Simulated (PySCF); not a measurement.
Atoms are numbered as in `[CH:1]#[C:2][C:3](=[O:4])[c:5]1[cH:6][cH:7][cH:8][cH:9][cH:10]1`; H(Xn) means a hydrogen on atom n.

Calculated, not measured (PySCF 2.14): geometry from GFN2-xTB, shielding tensors at PBE0/pcSseg-1 (GIAO). Relativity neglected, no solvent, equivalent nuclei averaged, one conformer.

Chemical shifts δ = σref − σ; ¹³C vs TMS, all at this level.

Do the ¹³C shifts follow the atomic charges (in e)? Tabulate both.

Results:


```csv
atoms,hybridisation,δ (ppm),σ para (ppm),Hirshfeld,IAO,Mulliken,ESP-fitted
C3,sp2,180.7,-235,+0.16,+0.36,+0.35,+0.70
C5,sp2,141.7,-218,-0.02,-0.06,-0.39,-0.15
C8,sp2,140.4,-207,-0.03,-0.13,-0.05,-0.10
C6/C10,sp2,136.8,-199,-0.04,-0.13,+0.03,-0.09
C7/C9,sp2,133.9,-201,-0.04,-0.15,-0.07,-0.15
C1,sp,89.6,-160,-0.06,-0.17,-0.29,-0.25
C2,sp,84.4,-154,-0.04,-0.07,+0.24,-0.23
```

Correlation coefficients of δ with charge over these carbons: Hirshfeld +0.75, IAO +0.67, Mulliken +0.26, ESP-fitted +0.79; with the paramagnetic shielding -0.98. Among the 5 sp2 carbons alone: Hirshfeld +1.00, IAO +0.99, Mulliken +0.73, ESP-fitted +0.99. With so few points, grouped by hybridisation, these coefficients are fragile. Charge is one influence among several: hybridisation and low-lying excitations act through the paramagnetic term.

Shifts are as computed. Against solution values, carbons near 30 ppm lie about +3 ppm off and those near 130 ppm about +5 ppm. Of 1211 compounds with measured shifts, 218 miss one by over three times the rms of a fit or turn the order of signals round; such compounds aren't used in these exercises.

Run time: the PBE0/pcSseg-1 NMR shielding run behind this (16 atoms in its input) took 48 s of wall time on one thread (processor not recorded).
